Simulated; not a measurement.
Reactions of `C[BH][AlH][OH]`.

Program: an electronic-structure code. Geometries: PBE0-D4/def2-TZVP. ΔE: electronic, gas phase. CBS: MP2 limit from def2 TZ/QZ plus the TZ coupled-cluster correction, frozen cores. This one scheme is used for every species. DFT in def2-TZVPP. B3LYP here is the variant with VWN-RPA as its local correlation; programs differ in this. For Ga, Se, Ti outer-core shells are correlated without core-valence functions, which leaves a few kJ/mol of doubt a bond. Scalar relativity is left out up to krypton. One conformer a species, not always the lowest. Close contacts that the SMILES don't draw, and that count in the energies: F···Al 2.04 Å in `[OH][AlH][S]BF`; S···B 2.15 Å in `CBCS`.

```tsv
reaction	CCSD(T)/CBS(def2) (kcal/mol)
`C[BH][AlH][OH]` + `[OH][Ti]([F])([F])[SeH]` → `C[Se][Ti]([OH])([F])[F]` + `[BH2][AlH][OH]`	?
`C[BH][AlH][OH]` + `C[SiH3]` → `CB[SiH2]C` + `[OH][AlH2]`	-2.6
`C[BH][AlH][OH]` + `C=O` → `[OH][AlH2]` + `CBC=O`	-7.8
`C[BH][AlH][OH]` + `CC1BC1` → `C[BH][AlH2]` + `CC1CB1O`	4.6
`C[BH][AlH][OH]` + `FBS` → `[OH][AlH][S]BF` + `BC`	?
`C[BH][AlH][OH]` + `COBC=O` → `CBBOC` + `O=[CH][AlH][OH]`	?
`C[BH][AlH][OH]` + `OCS` → `CBCS` + `[OH][AlH][OH]`	-70.4
`C[BH][AlH][OH]` + `C#[C][GaH][CH3]` → `C#[C][AlH][OH]` + `C[BH][GaH][CH3]`	-9.0
`C[BH][AlH][OH]` + `CC=N` → `N=[CH][AlH][OH]` + `CBC`	-13.0
`C[BH][AlH][OH]` + `NC=C=C(F)F` → `C[BH][Al]([OH])[F]` + `NC=C=CF`	-64.7
```

Question: Fill in the missing values. (Best estimate.)

Answer: Computed: `C[BH][AlH][OH]` + `[OH][Ti]([F])([F])[SeH]` → `C[Se][Ti]([OH])([F])[F]` + `[BH2][AlH][OH]`: +11.6 kcal/mol; `C[BH][AlH][OH]` + `FBS` → `[OH][AlH][S]BF` + `BC`: -39.2 kcal/mol; `C[BH][AlH][OH]` + `COBC=O` → `CBBOC` + `O=[CH][AlH][OH]`: +2.6 kcal/mol.

Largest T1 diagnostic: 0.023, for `[OH][Ti]([F])([F])[SeH]`.

Wall times of runs on species here (4 to 13 atoms): PBE0-D4/def2-TZVPP single point (30 runs), 0.35 to 7 s each on 2 to 4 threads, plus one NVIDIA H100 GPU for one of the runs; PBE0-D4/def2-TZVP vibrational analysis (25 runs), 4 s to 5.1 min each on 2 to 4 threads. They ran on various AMD EPYC, Arm Neoverse and Intel Xeon processors (where recorded). Some hosts and some GPUs were shared with other jobs. The program was a development build.
